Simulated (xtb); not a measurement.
1,2-dichlorocyclobutene (C4H4Cl2), SMILES ClC1=C(Cl)CC1. All values are semi-empirical tight-binding results from xtb (GFN2-xTB unless named), good for trends rather than for accurate numbers. Geometry: GFN2-xTB.

Optimised geometry:

Bonds (Å): Cl1–C2 1.700, C2–C3 1.335, C2–C6 1.509, C3–Cl4 1.700, C3–C5 1.509, C5–C6 1.550, C5–H7 1.087, C5–H8 1.087, C6–H9 1.087, C6–H10 1.087. Bond angles (°): Cl1–C2–C3 135.2, Cl1–C2–C6 130.7, C3–C2–C6 94.1, C2–C3–Cl4 135.2, C2–C3–C5 94.1, Cl4–C3–C5 130.7, C3–C5–C6 85.9, C3–C5–H7 114.8, C3–C5–H8 114.8, C6–C5–H7 115.0, C6–C5–H8 115.0, H7–C5–H8 109.8, C2–C6–C5 85.9, C2–C6–H9 114.8, C2–C6–H10 114.8, C5–C6–H9 115.0, C5–C6–H10 115.0, H9–C6–H10 109.8.

| Quantity | Result |
|---|---|
| point group as xtb finds it | C2v |
| orbital gap | 4.24 eV |
| dipole moment | 2.33 D |
| zero-point energy | 42.2 kcal/mol |
| G − E(el) at 298.15 K (modified RRHO) | 23.3 kcal/mol |
| static polarisability (D4 model) | 70.1 bohr³ |
| solvation energy, GFN2-xTB/ALPB(water) | -3.0 kcal/mol |
| solvation energy, GFN2-xTB/ALPB(hexane) | -5.5 kcal/mol |

Computed atomic charges and the Wiberg bond orders between heavy atoms:
charges (e) Cl1 -0.14, C2 0.07, C3 0.07, Cl4 -0.14, C5 -0.07, C6 -0.07, H7 0.07, H8 0.07, H9 0.07, H10 0.07. Bond orders Cl1–C2 1.00, C2–C3 1.75, C3–Cl4 1.00, C3–C5 1.00, C2–C6 1.00, C5–C6 0.98.
